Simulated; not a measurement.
Cu(IH)(SMe) (C4H7CuN2S). The state is a singlet with charge 0. Geometry r2SCAN-D4/def2-SVP, basis def2-TZVP.

```xyz
15

C    -0.0729   -0.6176   -0.6509
C    -1.3298   -1.0989   -2.5037
C    -0.0765   -0.7758   -2.9354
C     0.7677    1.6941    3.4427
Cu    0.4637   -0.3393    1.1183
N    -1.2944   -0.9933   -1.1258
N     0.6542   -0.4909   -1.7971
S     1.0971   -0.0907    3.1559
H    -2.0763   -1.1735   -0.5065
H    -2.2203   -1.3887   -3.0552
H     0.3413   -0.7282   -3.9376
H     1.6304   -0.2183   -1.7833
H     1.3523    2.3416    2.7699
H     1.0624    1.9333    4.4768
H    -0.2989    1.9463    3.3318
```

| run | HOMO (eV) | LUMO (eV) |
| --- | --- | --- |
| A | -3.83 | -1.41 |
| B | -4.71 | -0.64 |
| C | -4.31 | -1.02 |
| D | -3.64 | -1.57 |
| E | -7.32 | 1.57 |

LC-ωPBE has ω = 0.4 bohr⁻¹. HSE06 is defined as in plane-wave codes, on full-range PBE exchange.

Question: The runs used HSE06, LC-ωPBE, PBE, PBE0, r2SCAN. Estimate which is which.

Answer: A r2SCAN (0 % exact exchange); B PBE0 (25 % exact exchange); C HSE06 (range-separated); D PBE (0 % exact exchange); E LC-ωPBE (range-separated). Exact exchange lowers occupied and raises empty levels; among semilocal functionals meta-GGAs tend to open the gap a little, and such runs are hard to tell apart. The gap grows from 2.07 eV (PBE) to 8.89 eV (LC-ωPBE).

Cost: 5 timed runs behind this (inputs of 15 atoms) needed 5.5 to 9 s of wall time each (median 8 s), on 4 threads of Arm Neoverse V2. For example: LC-wPBE/def2-TZVP single point, 5.5 s; r2SCAN-D4/def2-TZVP single point, 9 s. Launch command: `dft run in.yaml --threads 4 --pin off --events-out ev --progress --plain --max-ram 4787MiB`. This isn't a like-for-like benchmark. The hosts were shared with other jobs. The program was a development build.
